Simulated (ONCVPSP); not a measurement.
## How hard is this Rh (Z = 45) ONCV potential?

- Element: Rh
- Generator: ONCVPSP 4.0.1
- Type: optimised norm-conserving Vanderbilt (ONCV)
- Functional: PBEsol
- Relativity: scalar-relativistic
- Frozen core: [Kr]
- Valence charge: 9
- Reference configuration: 4d8 5p1
- Partial waves: s scattering state at 0.38 Ha: rc 2.80 bohr, ncon 4, nbas 7, qcut 2.7 1/bohr, 2 projectors, debl 1.2 Ha; 5p: rc 3.10 bohr, ncon 5, nbas 10, qcut 3.1 1/bohr, 2 projectors, debl 3.4 Ha; 4d: rc 1.40 bohr, ncon 4, nbas 6, qcut 7.7 1/bohr, 1 projector
- Local potential: polynomial inside 1.10 bohr (lpopt 5, dvloc0 0.5 Ha)
- Core correction: Teter function, fcfact 3, rcfact 1.6

In the s channel the program set the typed energies aside and used 0.050, 1.250 Ha.

Problem. For each optimised wave give the share of its norm inside rc, the residual kinetic energy above qcut (Ha) and the cutoffs (Ha) for errors of 10, 1, 0.1 and 0.01 mHa per electron.

Solution.

| wave | norm inside rc | residual KE | 10 mHa | 1 mHa | 0.1 mHa | 0.01 mHa |
| --- | --- | --- | --- | --- | --- | --- |
| s projector 1 | 0.107 | 2.8e-04 | 1.4 | 2.9 | 6.6 | 14.3 |
| s projector 2 | 0.149 | 6.4e-03 | 3.5 | 6.3 | 14.7 | 18.2 |
| 5p | 0.205 | 1.5e-05 | 0.6 | 2.4 | 3.8 | 5.8 |
| p projector 2 | 0.222 | 1.1e-01 | 10.0 | 37.9 | 43.4 | 47.6 |
| 4d | 0.493 | 4.2e-04 | 21.2 | 27.4 | 47.0 | 60.5 |

The occupied waves need 27 Ha and 47 Ha for 1 and 0.1 mHa. Note: ghosts flagged at negative energy: s at -176.1 eV (a further GHOST(-) flag falls on a real empty level of the atom); GHOST(+) flagged for p at 9.6 eV, s at 95.2 eV. A true bound ghost makes a file unfit for plane-wave use. 4 of 4 tests not solved or not reliable.

The ONCVPSP run behind this took 3.8 s of wall time on one thread (processor not recorded).
